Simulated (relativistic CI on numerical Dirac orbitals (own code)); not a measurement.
Computed by Dirac-Coulomb-Breit CI, KLI orbitals optimised for each configuration, QED by a radiative potential, unscaled Slater integrals (own radial code, finite nucleus).

The strongest absorption lines from the ground level of an ion, among the configurations computed and to levels below about 1660 eV (vacuum wavelength in nm, gf): 1.2057 (0.82), 1.2105 (1.7), 1.2169 (1.8), 1.2202 (2.2), 1.2241 (0.69), 1.3458 (0.78), 2.7822 (2.8), 2.8216 (1.4).

Q: Which ion is it?
A. Bh LXXIII
B. Bh LXXI
C. Md LXVII
D. Bh LXXV

A: A. Bh LXXIII has 35 electrons and the ground level 4s²4p⁵ ²P°3/2; the strongest line goes to 4s²4p⁴4d ²D5/2. The pattern of lines fixes the number of electrons, and along that sequence the line energies rise steadily with the charge (about as its square where n changes within one kind of shell, about linearly where n is kept but much faster in heavy ions where fine structure, which grows about as Z⁴, sets the gap, and irregularly where shells cross), which fixes Z. Configurations outside the model, such as inner-shell arrays, can give stronger lines. At this charge energies of transitions that change n are usually good to better than 1 %, and those within a shell (Δn = 0) to a few per cent.

LS names give the leading component of a level, which can be under half, so a name can repeat, a term be missing and a line seem to break the LS rules.

Cost: the run behind this took 2.4 s of wall time on one thread of Arm Neoverse N1. The host was shared with other jobs.
